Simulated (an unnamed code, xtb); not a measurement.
## Isomers of C4H6BBr in order of energy

11 gas-phase structures of C4H6BBr, from a drawn sample of its isomers (lower ones may exist). Each was relaxed with GFN2-xTB:

A. `B/C(Br)=C/C=C`, a singlet
B. `BC(=C)C(=C)Br`, a singlet
C. `B/C(Br)=C\C=C`, a singlet
D. a singlet given by its coordinates
E. `B/C(C=C)=C/Br`, a singlet
F. `B/C=C(/Br)C=C`, a singlet
G. `B/C=C/C=C/Br`, a singlet
H. `B/C=C/C(=C)Br`, a singlet
I. `B/C(C=C)=C\Br`, a singlet
J. `BC(=C)/C=C/Br`, a singlet
K. a singlet given by its coordinates

K (Å):

```xyz
12

C    -1.7498   -0.8191   -0.1211
C    -1.1997   -1.6436   -1.0156
C     0.0110   -1.2787   -1.7034
C     0.7009   -1.9593   -2.6092
B    -1.1284    0.5830    0.2396
Br    0.6144    0.4839   -1.1285
H    -0.6555    0.6693    1.3174
H    -1.7404    1.5231   -0.1261
H    -2.6593   -1.1263    0.3787
H    -1.6063   -2.6109   -1.2801
H     0.3626   -2.9322   -2.9220
H     1.6007   -1.5827   -3.0588
```

Close contacts (Å): C1–C2 1.34, C1–B5 1.58, C2–C3 1.44, C3–C4 1.33, C3–Br6 1.95, B5–Br6 2.22, C1–H9 1.08, C2–H10 1.08, C4–H11 1.08, C4–H12 1.07, B5–H7 1.18, B5–H8 1.18.

D (Å):

```csv
atom,x (Å),y (Å),z (Å)
C,0.3168,-0.7117,0.7261
C,0.3835,-0.9913,2.0316
C,1.5290,-0.7151,-0.0661
C,1.4992,-0.4372,-1.3649
B,-1.0436,-0.3673,-0.0391
Br,-0.2178,-0.0410,-2.1045
H,-1.5303,0.6746,0.2197
H,-1.7906,-1.2663,-0.1918
H,-0.5007,-0.9957,2.6457
H,1.3134,-1.2232,2.5295
H,2.4774,-0.9459,0.4026
H,2.3137,-0.4032,-2.0639
```

Close contacts (Å): C1–C2 1.34, C1–C3 1.45, C1–B5 1.60, C3–C4 1.33, C4–Br6 1.91, B5–Br6 2.25, C2–H9 1.08, C2–H10 1.08, C3–H11 1.08, C4–H12 1.07, B5–H7 1.18, B5–H8 1.18.

Problem. Estimate their order in r2SCAN-D4/def2-SVP energy at these geometries, lowest first.

Solution. Calculated order at r2SCAN-D4/def2-SVP: K (0.000), A (0.037), G (0.080), F (0.107), C (0.138), H (0.148), E (0.220), D (0.233), J (0.345), B (0.381), I (0.428) eV. Less than 1 kcal/mol parts K and A; A and G; G and F; F and C; C and H; E and D; J and B, so the order within those pairs means little.

Energies above the lowest of each column, in eV; the last columns are at PBE-D3(BJ)/def2-SVP geometries and were run for some of them only (a dash: not run or not comparable):

```csv
structure,GFN2-xTB,HF/STO-3G,r2SCAN-D4/def2-SVP,PBE-D3(BJ)/def2-SVP,CCSD(T)/def2-SVP + ΔMP2/def2-TZVPP
K,0.000,0.000,0.000,0.000,0.000
A,0.243,0.395,0.037,0.106,0.002
G,0.252,0.341,0.080,0.132,0.072
F,0.269,0.481,0.107,0.164,0.073
C,0.280,0.488,0.138,0.204,0.098
H,0.319,0.433,0.148,–,–
E,0.374,0.478,0.220,–,–
D,0.175,0.181,0.233,–,–
J,0.431,0.518,0.345,–,–
B,0.447,0.610,0.381,–,–
I,0.416,0.627,0.428,–,–
```

Every level run on K puts it lowest or level with the lowest. Some further structures that were screened fall inside this span and aren't listed. Flexible structures stand in one conformer each, not always the lowest. Frequencies (GFN2-xTB) were run for A, C, F, G, K alone. ΔMP2 is the change of the MP2 energy from the smaller to the larger basis.

Over these structures GFN2-xTB departs from r2SCAN-D4/def2-SVP by 0.075 eV on average once a common shift is removed. The r2SCAN-D4/def2-SVP energy: about 1.5 s on a shared host (unnamed code).

Hardware used for the timed runs behind this: 2 threads of Intel Xeon 6975P-C (Granite Rapids). The machines were shared with other jobs. The unnamed code was a development build.
